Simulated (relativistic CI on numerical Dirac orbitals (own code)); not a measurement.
## Sensitivity of the levels of Cm34+ to α and to the nuclear radius

These numbers are calculated, not measured: Dirac-Coulomb-Breit CI, KLI orbitals optimised for each configuration, derivatives by finite differences, unscaled Slater integrals, QED left out (own radial code, finite nucleus).

CI space (outside the closed core [Kr] 4d10): 4f14 5s2, 4f14 5s 5p, 4f14 5s 5d, 4f14 5s 5f, 4f13 5s2 5p, 4f14 5p2, 4f13 5p3, 4f14 5d2, 4f13 5p 5d2. Double excitations out of closed p, d and f shells are left out; levels of such configurations are missing from the list, as are those of other unlisted configurations, and high levels can miss mixing partners.

With x = (α/α₀)² − 1 an excitation energy changes as ω = ω₀ + qx; K = 2q/ω₀ is the relative enhancement. Terms are leading LS components, so labels can repeat. The field-shift factor is F = δν/δ⟨r²⟩ for the transition from the lowest level.

Lowest level 4f14 5s2 1S_0.

| Level | ω₀ (cm⁻¹) | q (cm⁻¹) | F (GHz/fm²) |
| --- | --- | --- | --- |
| 4f14 5s 5p 3P°_0 | 555354 | 145700 | -4840 |
| 4f14 5s 5p 3P°_1 | 602173 | 160700 | -4860 |
| 4f14 5p2 3P_0 | 1260659 | 322900 | -9760 |
| 4f14 5s 5p 3P°_2 | 1339934 | 1.287e+06 | -5590 |
| 4f14 5s 5p 1P°_1 | 1439589 | 1.267e+06 | -5520 |
| 4f14 5p2 3P_1 | 2001732 | 1.443e+06 | -10500 |
| 4f14 5p2 1D_2 | 2010871 | 1.44e+06 | -10300 |
| 4f13 5s2 5p 3D_3 | 2116932 | -1.637e+06 | 1040 |
| 4f13 5s2 5p 3G_4 | 2121360 | -1.637e+06 | 1040 |
| 4f13 5s2 5p 3G_3 | 2235865 | -1.53e+06 | 1060 |
| 4f13 5s2 5p 3F_2 | 2246762 | -1.508e+06 | 1010 |
| 4f14 5s 5d 3D_1 | 2336022 | 1.334e+06 | -5540 |
| 4f14 5s 5d 3D_2 | 2358098 | 1.331e+06 | -5580 |

At this charge energies of transitions that change n are usually good to better than 1 %, and those within a shell (Δn = 0) to a few per cent.

Q: Which transition from the lowest level has the largest |K|?

A: 4f14 5s 5p 3P°_2 at 1339934 cm⁻¹, K = 1.92.
